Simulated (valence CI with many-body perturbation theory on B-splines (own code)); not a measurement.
Results of a calculation; reference values are marked as such.
## A CI+MBPT run for Ra46+

Method: configuration interaction combined with many-body perturbation theory (CI+MBPT): six valence electrons over a frozen Dirac-Fock core [Kr], radial functions for each j: 7 s, 7 p, 8 d, 6 f, 4 g, 1 h, with the one-electron correlation potential Σ1 (screened to all orders), the two-electron term Σ2, the three-electron term Σ3, Breit, model QED; selected single and double excitations, second order for the rest, scaled by the run's own slope (own B-spline code, finite nucleus).

Command, and the settings that its task file holds:

```sh
python run_cv.py task.json out
```

```
atom Ra  Z=88  mass_number=226  rms_radius_fm=5.7211
core [Kr]
valence 4d6
avg = 1
basis = M
breit = 1
cap = 60000
capref = 1200
cscale = 1
de = 0.0
dress = 0
eps = 2e-08
extrap = 1
h = 0.27
hh = 1
l2 = 3
lcore = 6
maxit = 60
n2 = 5
natural = 1
nlev = 35
nno = [4, 4, 5, 4, 3, 1]
nroot = 26
nsp = [3, 3, 3, 2, 1, 0]
pt2 = 1
qed = 1
rpa = 1
s1 = 1
s2 = 1
s3 = 1
screen = 1
tol = 2e-05
whole = 1
```

Roughly how long does this run take on one core of Intel(R) Xeon(R) Processor @ 2.30GHz, and how much memory?

20 min on 1 thread of Intel(R) Xeon(R) Processor @ 2.30GHz, on a shared host, peak memory 1.8 GiB.

Log. The first blocks belong to the next ion, which gives the ionisation energy. Fields: 2J, parity (1 odd), roots, reference size, generating configurations, candidates as configurations/state functions, variational space P, stored matrix elements, Davidson steps; e2 is the range of second-order energies in hartree. The first line gives the box (bohr), its intervals, the orbitals and the steps of their self-consistent field. Window is the range of levels sought, series limit the energy at which the first omitted orbital would enter, core excitation an estimate of the first excitation out of the core, left out the lowest levels not solved, and shifts from estimates the range by which levels moved from their first estimate, all in cm⁻¹.

```
rmax 3.2 intervals 57 orbitals 59 references ['4d6', '4d5 4f', '4d4 4f2', '4d5 5s', '4d5 5p'] scf 5 t 1.5
2J=5 par=0 roots 2 ref 10 generators 4 cand 3466/45082 P 613/5997 nnz 9.1e+06 it 5
2J=5 par=0 roots 2 ref 10 generators 11 cand 13366/424987 P 2055/27693 nnz 1.4e+08 it 6
   second order: generators 15 cand 14279/489149 e2 -0.00022 -0.00012
reference levels 2432, estimated 34, window 1376717 1/cm; series limit 12628509, core excitation 1720897
2J=8 par=0 roots 7 ref 321 generators 14 cand 17656/1566606 P 557/11985 nnz 3e+07 it 7
2J=8 par=0 roots 7 ref 321 generators 16 cand 17256/1557441 P 1551/32590 nnz 1.9e+08 it 8
   second order: generators 25 cand 28467/2805573 e2 -0.00315 -0.00231
2J=4 par=0 roots 8 ref 273 generators 13 cand 17750/1207738 P 633/11999 nnz 2.9e+07 it 7
2J=4 par=0 roots 8 ref 273 generators 16 cand 17286/1198499 P 1818/33231 nnz 1.9e+08 it 8
   second order: generators 24 cand 28306/2155677 e2 -0.00251 -0.00134
2J=0 par=0 roots 5 ref 76 generators 14 cand 16818/276353 P 2497/11994 nnz 2.2e+07 it 5
2J=0 par=0 roots 5 ref 76 generators 16 cand 14873/266925 P 3898/26719 nnz 5.9e+07 it 6
   second order: generators 29 cand 30404/549493 e2 -0.00028 -0.00010
2J=6 par=0 roots 6 ref 300 generators 10 cand 15586/1429467 P 461/11992 nnz 3.2e+07 it 7
2J=6 par=0 roots 6 ref 300 generators 12 cand 16091/1449939 P 1281/31671 nnz 2e+08 it 8
   second order: generators 21 cand 28309/2637402 e2 -0.00267 -0.00208
2J=2 par=0 roots 4 ref 168 generators 10 cand 15487/769723 P 800/11999 nnz 3e+07 it 5
2J=2 par=0 roots 4 ref 168 generators 12 cand 15715/777594 P 2250/32987 nnz 1.8e+08 it 8
   second order: generators 20 cand 27224/1411903 e2 -0.00070 -0.00052
2J=10 par=0 roots 2 ref 272 generators 6 cand 14761/1465201 P 472/11983 nnz 3.5e+07 it 5
2J=10 par=0 roots 2 ref 272 generators 9 cand 16030/1492067 P 1231/29703 nnz 1.9e+08 it 5
   second order: generators 13 cand 22278/2246960 e2 -0.00193 -0.00187
2J=12 par=0 roots 2 ref 232 generators 6 cand 14633/1302741 P 588/11974 nnz 3.4e+07 it 5
2J=12 par=0 roots 2 ref 232 generators 9 cand 15810/1322871 P 1572/30321 nnz 1.9e+08 it 5
   second order: generators 13 cand 21833/1967957 e2 -0.00116 -0.00113
left out: unestimated 2070396, estimated none, shifts from estimates -849 to 784
operators 4.2
```

The Davidson iterations converged.

No measured spectrum was set against this ion. As an estimate, large intervals hold to a few tenths of a per cent, small ones and those within an open d or f shell to about a per cent. Among the levels kept, up to 690 cm⁻¹ of a level comes from second order outside the variational space, and about a tenth of that is noise between levels of different J, which matters for small intervals. The list stops below the first excitations out of the core. Only levels of the ground parity were solved; by the run's estimate the other parity begins above the list, which can be wrong where configurations are misplaced.

| Item | Value |
| --- | --- |
| Valence energy | -591.9254 hartree |
| Ionisation energy | 2478.7 eV (NIST: 2477 ± 4 eV (theoretical)) |
| Reference configurations for the orbitals | 4d6, 4d5 4f, 4d4 4f2, 4d5 5s, 4d5 5p |
| Radial orbitals | 59 |
| Box radius | 3.177 bohr |
| Largest variational space | 33231 |
| Lowest levels | (4d3/2^4 4d5/2^2) J=4 0.000, (4d3/2^4 4d5/2^2) J=2 3.644, (4d3/2^4 4d5/2^2) J=0 12.866, (4d3/2^3 4d5/2^3) J=3 [a] 40.792, (4d3/2^3 4d5/2^3) J=4 [a] 41.426, (4d3/2^3 4d5/2^3) J=1 [a] 43.165, (4d3/2^3 4d5/2^3) J=5 45.587, (4d3/2^3 4d5/2^3) J=6 45.930, (4d3/2^3 4d5/2^3) J=2 [a] 48.682, (4d3/2^3 4d5/2^3) J=3 [b] 49.541, (4d3/2^3 4d5/2^3) J=0 53.303, (4d3/2^3 4d5/2^3) J=1 [b] 55.945, (4d3/2^3 4d5/2^3) J=4 [b] 56.422, (4d3/2^3 4d5/2^3) J=2 [b] 56.602 eV |

Levels are named by their leading jj configuration (3d3/2^4 stands for four electrons in 3d with j = 3/2), which in mixed levels can hold well under half, so a name can repeat and another be missing. Letters in brackets count levels of one name in rising energy.
